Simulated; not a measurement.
Born–Oppenheimer molecular dynamics of C2H8AlCl (12 atoms, charge 0, multiplicity 1). It starts at the highest image of a converged band, a first-order saddle point between two minima.

Theory: RKS PBE/cc-pVDZ.

```
ensemble                      : NVE (velocity Verlet)
time step                     : 0.5 fs
steps asked                   : 200
starting velocities drawn for : 300 K
seed                          : 9358
```

First frame:

```xyz
12
Properties=species:S:1:pos:R:3
Al -0.047 -0.251 0.020
C 0.037 -0.156 2.169
H -0.726 -0.534 2.880
H 1.048 -0.385 2.563
H -0.100 0.950 2.167
C 1.703 -0.089 -0.845
H 2.453 -0.742 -0.352
H 1.645 -0.374 -1.914
H 2.070 0.957 -0.795
Cl -1.851 0.726 -0.643
H -0.478 -1.924 0.396
H -0.326 -1.321 1.288
```

(1) What does the run give?

(2) What happens to the structure?

(3) How do temperature and energy run in time?

## Answers

(1) The run went to its last step.

```
steps done                                               : 200
time covered                                             : 100 fs
mean temperature over the second half                    : 760 K
spread of the potential energy over the second half      : 4.4 meV per atom
mean potential energy of the second half above the start : -49.5 meV per atom
```

The conserved energy stayed within 0.075 meV per atom of its start (net change 0.043 meV per atom), so the integration is sound. The system heated up, since it started high on the potential surface and ran downhill. A run of 0.1 ps of so small a system gives no equilibrium averages. The orbitals stay closed-shell, which can raise the energy where a bond breaks towards radicals; this wasn't checked here.

(2) The step under study would form Al1–H11, C2–H12 and break Al1–C2, H11–H12. These pairs go: Al1–H11 1.77 → 8.55 Å, C2–H12 1.51 → 9.50 Å, Al1–C2 2.15 → 1.91 Å, H11–H12 1.09 → 0.75 Å. In the last frame they stand as before the step (other bonds may differ from the relaxed reactants and products). Also parted: Al1–H12 1.68 → 9.17 Å. It ends as C2H6AlCl + H2. Pairs count as bonded within 1.25 times the sum of covalent radii (0.12 Å more for H–H). This is one draw of velocities; another would differ in detail.

(3) 
```json
{"time (fs)": "0.0", "T (K)": "300", "potential energy less start (eV)": "0.000", "conserved less start (meV/atom)": "0.00"}
{"time (fs)": "8.0", "T (K)": "267", "potential energy less start (eV)": "0.043", "conserved less start (meV/atom)": "0.08"}
{"time (fs)": "16.0", "T (K)": "687", "potential energy less start (eV)": "-0.501", "conserved less start (meV/atom)": "-0.02"}
{"time (fs)": "24.0", "T (K)": "940", "potential energy less start (eV)": "-0.827", "conserved less start (meV/atom)": "0.02"}
{"time (fs)": "32.0", "T (K)": "907", "potential energy less start (eV)": "-0.785", "conserved less start (meV/atom)": "0.00"}
{"time (fs)": "40.0", "T (K)": "856", "potential energy less start (eV)": "-0.719", "conserved less start (meV/atom)": "0.02"}
{"time (fs)": "48.0", "T (K)": "871", "potential energy less start (eV)": "-0.738", "conserved less start (meV/atom)": "0.01"}
{"time (fs)": "56.0", "T (K)": "796", "potential energy less start (eV)": "-0.641", "conserved less start (meV/atom)": "0.02"}
{"time (fs)": "64.0", "T (K)": "703", "potential energy less start (eV)": "-0.521", "conserved less start (meV/atom)": "0.03"}
{"time (fs)": "72.0", "T (K)": "721", "potential energy less start (eV)": "-0.544", "conserved less start (meV/atom)": "0.02"}
{"time (fs)": "80.0", "T (K)": "750", "potential energy less start (eV)": "-0.581", "conserved less start (meV/atom)": "0.05"}
{"time (fs)": "88.0", "T (K)": "782", "potential energy less start (eV)": "-0.622", "conserved less start (meV/atom)": "0.02"}
{"time (fs)": "96.0", "T (K)": "762", "potential energy less start (eV)": "-0.597", "conserved less start (meV/atom)": "0.06"}
```

The run took 4.6 min on 2 threads of AMD EPYC 7R13 Processor (Zen 3), with other jobs on the host, peak memory 0.17 GiB.
